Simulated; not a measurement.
All-electron atom: neutral roentgenium in [Rn] 5f14 6d10 7s1 (a chosen configuration; the ground configuration is not known). Calculated with a radial shooting solver on a logarithmic mesh with Libxc functionals: Dirac Kohn-Sham, LDA (Slater exchange, Perdew-Wang correlation), spin-unpolarised, spherical densities, finite nucleus; Fermi nuclear charge, rms radius 6.05 fm (estimated from 0.836 A^(1/3) + 0.57 fm).

Spin-orbit splittings of the eigenvalues, e(l+1/2) - e(l-1/2), with zeta = 2 splitting/(2l+1) and mean radii in bohr:

shell	occ.	splitting (eV)	zeta (eV)	<r> j=l-1/2	<r> j=l+1/2
2p	6	10290	6858	0.03188	0.04509
3p	6	2481	1654	0.1004	0.1239
3d	10	429.4	171.7	0.1056	0.1121
4p	6	703.9	469.3	0.2285	0.2717
4d	10	114.9	45.95	0.2631	0.2747
4f	14	33.67	9.619	0.2540	0.2594
5p	6	200.7	133.8	0.4695	0.5553
5d	10	28.56	11.42	0.5888	0.6148
5f	14	5.838	1.668	0.7235	0.7414
6p	6	40.18	26.79	1.022	1.266
6d	10	2.749	1.099	1.760	1.943

The calculation behind this needed 0.2 s on one thread (processor not recorded).
